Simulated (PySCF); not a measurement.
Ga(H)2(F)(NH3) (FGaH5N), SMILES N.[F][GaH2] (of its parts, which are bonded in the computed structure), neutral, multiplicity 1. Atoms are numbered in the order given.

```xyz
8

Ga    -0.3978     0.3366     0.0000
H     -1.0703     0.5315     1.4074
H     -1.0703     0.5315    -1.4074
F      1.3570     0.7295     0.0000
N      0.1753    -1.7128     0.0000
H     -0.0791    -2.2495    -0.8282
H     -0.0791    -2.2495     0.8282
H      1.1896    -1.5759     0.0000
```

Geometry: PBE0-D3(BJ)/def2-SVP.

The numbers are results of HF/def2-TZVPD run with PySCF, not measurements.

Mulliken values depend strongly on the basis, most of all with diffuse functions as here. ESP charges are fitted to the potential on shells at 1.4 to 2.0 van der Waals radii. Atomic charges (e):

```tsv
atom	ESP fit	Mulliken
Ga1	0.88	0.79
H2	-0.29	-0.24
H3	-0.29	-0.24
F4	?	-0.58
N5	?	-0.66
H6	?	0.31
H7	?	0.31
H8	?	0.31
```

Problem. What belongs in the gaps? (The exact figures need the calculation; the answer reports its results.)

Solution. 
- F4, ESP fit: -0.53
- N5, ESP fit: -0.74
- H6, ESP fit: 0.32
- H7, ESP fit: 0.32
- H8, ESP fit: 0.34
